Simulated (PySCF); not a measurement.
Match the calculated data to a structure.

All candidates are CH9ClO2Si3.

| technique | computed result |
| --- | --- |
| 1H NMR | chemical shifts (computed TMS as zero) by class: 5.47 (2 H), 4.97 (2 H), 4.00 (3 H), 3.93 (2 H) ppm [GIAO PBE0/pcSseg-1] |
| Triplet | lowest triplet excitation (Tamm–Dancoff): 6.76 eV [TDA B3LYP/def2-SVPD] |
| Rotational structure | rotational constants A, B, C: 2.574, 0.433, 0.402 GHz [GFN2-xTB] |
| UV, strongest line | among the 8 lowest singlet transitions: S2 at 7.08 eV (175 nm, f = 0.031) [TDDFT B3LYP/def2-SVPD] |
| UV, first state | lowest singlet excitation: 7.00 eV (177 nm, f = 0.004) [TDDFT B3LYP/def2-SVPD] |
| 13C NMR | chemical shifts (computed TMS as zero) by class: 49.8 (1 C) ppm [GIAO PBE0/pcSseg-1] |
| NMR, other nuclei | isotropic shieldings of nuclei other than C and H, by class: 257 (1 O), 318 (1 O), 377 (1 Si), 388 (1 Si), 420 (1 Si), 915 (1 Cl) ppm [GIAO PBE0/pcSseg-1] |
| Polarisability | 108.3 au [B3LYP/def2-SVPD] |
| Dipole | 2.04 D [B3LYP/def2-SVPD] |

Gas-phase values; electronic properties from PySCF, density fitting. Levels stand in brackets. The structure is a single GFN2-xTB conformer in the gas phase; no vibrational or solvent corrections. Each NMR value is the plain mean over a class of atoms that symmetry, rotation or inversion makes alike.

Task: Which candidate is it?
A. `CO[Si@H](Cl)O[SiH2][SiH3]`
B. `[SiH3]OC[SiH2]O[SiH2]Cl`
C. `CO[SiH2]O[SiH2][SiH2]Cl`
D. `[SiH3]CO[SiH2]O[SiH2]Cl`

Result: D. It is `[SiH3]CO[SiH2]O[SiH2]Cl`. Numbering: `[SiH3:1][CH2:2][O:3][SiH2:4][O:5][SiH2:6][Cl:7]`. Its formula, CH9ClO2Si3, gives 0 degrees of unsaturation, so no ring and no π bond. The one carbon: sp3 carbon bound to oxygen [C2] (49.8 ppm). Hydrogen classes from least to most shielded: 2 H on a chlorine-bound silicon, Si6 (5.47 ppm), 2 H on an oxygen-bound silicon, Si4 (4.97 ppm), 3 H on an SiH3 silicon, Si1 (4.00 ppm), 2 H on an sp3 carbon bound to oxygen, C2 (3.93 ppm). The other shieldings belong to: 257 ppm, siloxane oxygen [O5]; 318 ppm, silyl ether oxygen [O3]; 377 ppm, chlorine-bound silicon [Si6]; 388 ppm, oxygen-bound silicon [Si4]; 420 ppm, SiH3 silicon [Si1]; 915 ppm, silicon-bound chlorine [Cl7]. The optimised geometry has point group C1 and is an asymmetric top.

The others, at the same levels:
- `[SiH3]OC[SiH2]O[SiH2]Cl` fails: its computed 13C shifts are 57.9 (1 C) ppm, 1H shifts are 5.47 (2 H), 5.14 (2 H), 4.96 (3 H), 3.71 (2 H) ppm and lowest singlet excitation is 6.64 eV (187 nm, f = 0.011) (against 7.00 eV).
- `CO[SiH2]O[SiH2][SiH2]Cl` fails: its computed 1H shifts are 5.56 (2 H), 5.37 (2 H), 4.85 (2 H), 3.76 (3 H) ppm, lowest singlet excitation is 5.97 eV (208 nm, f = 0.016) (against 7.00 eV) and lowest triplet excitation (Tamm–Dancoff) is 5.42 eV (against 6.76 eV).
- `CO[Si@H](Cl)O[SiH2][SiH3]` fails: its computed 1H shifts are 5.72 (1 H), 5.58 (1 H), 4.90 (1 H), 3.82 (3 H), 3.49 (3 H) ppm, lowest singlet excitation is 6.53 eV (190 nm, f = 0.026) (against 7.00 eV) and lowest triplet excitation (Tamm–Dancoff) is 5.84 eV (against 6.76 eV).

Each candidate is one conformer, not necessarily the lowest. The conformers computed, where there is a choice (atom-mapped SMILES and torsion angles):
- `[SiH3:1][CH2:2][O:3][SiH2:4][O:5][SiH2:6][Cl:7]`: Si1–C2–O3–Si4 178°, C2–O3–Si4–O5 178°, O3–Si4–O5–Si6 56°, Si4–O5–Si6–Cl7 77°
- `[SiH3:1][O:2][CH2:3][SiH2:4][O:5][SiH2:6][Cl:7]`: Si1–O2–C3–Si4 -174°, O2–C3–Si4–O5 50°, C3–Si4–O5–Si6 -18°, Si4–O5–Si6–Cl7 63°
- `[CH3:1][O:2][SiH2:3][O:4][SiH2:5][SiH2:6][Cl:7]`: C1–O2–Si3–O4 -179°, O2–Si3–O4–Si5 4°, Si3–O4–Si5–Si6 -5°, O4–Si5–Si6–Cl7 -178°
- `[CH3:1][O:2][Si@H:3]([Cl:4])[O:5][SiH2:6][SiH3:7]`: C1–O2–Si3–Cl4 -54°, O2–Si3–O5–Si6 22°, Si3–O5–Si6–Si7 -27°

Wall time of the runs with 16 atoms in the input: PBE0/pcSseg-1 NMR shielding (4 runs), 32 to 57 s each; TDDFT B3LYP/def2-SVPD (4 runs), 54 s to 1.8 min each. They ran on one thread of various Arm Neoverse and Intel Xeon processors. This isn't a like-for-like benchmark. The hosts were shared with other jobs.
